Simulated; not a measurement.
Species: Rf+. Configuration: [Rn] 5f14 6d1 7s2. Method: scalar-relativistic Kohn-Sham, Slater X-alpha with alpha = 0.646, spin-polarised, spherical densities, point nucleus; open shells are filled with parallel spins first (spin-orbit coupling, left out, can overturn this in heavy ions); computed with a radial shooting solver on a logarithmic mesh with Libxc functionals.

Unscreened Slater integrals over Kohn-Sham orbitals (hartree). They are taken over the spin-up orbitals.

integral,value
"F0(6d,6d)",0.36449
"F2(6d,6d)",0.18743
"F4(6d,6d)",0.12239
"F0(6d,7s)",0.32149
"G2(6d,7s)",0.13328
"F0(6d,5f)",0.46753
"F2(6d,5f)",0.12678
"F4(6d,5f)",0.061980
"G1(6d,5f)",0.057690
"G3(6d,5f)",0.044860
"G5(6d,5f)",0.034212
"F0(6d,6p)",0.44118
"F2(6d,6p)",0.19558
"G1(6d,6p)",0.20632
"G3(6d,6p)",0.12797
"F0(7s,7s)",0.29678
"F0(7s,5f)",0.37750
"G3(7s,5f)",0.018182
"F0(7s,6p)",0.36224
"G1(7s,6p)",0.041367
"F0(5f,5f)",0.96199
"F2(5f,5f)",0.47797
"F4(5f,5f)",0.31320
"F6(5f,5f)",0.23052
"F0(5f,6p)",0.71378
"F2(5f,6p)",0.29798
"G2(5f,6p)",0.17629
"G4(5f,6p)",0.13242
"F0(6p,6p)",0.61640
"F2(6p,6p)",0.33613

Derived for the open shells (J is the average intra-shell exchange parameter used in DFT+U). 6d: Racah B = F2/49 - 5 F4/441 = 0.002437 hartree, C = 35 F4/441 = 0.009713 hartree, C/B = 3.99, F4/F2 = 0.653, J = (F2 + F4)/14 = 0.02213 hartree.

Run time: the run behind this took 0.55 s of wall time on one thread (processor not recorded).
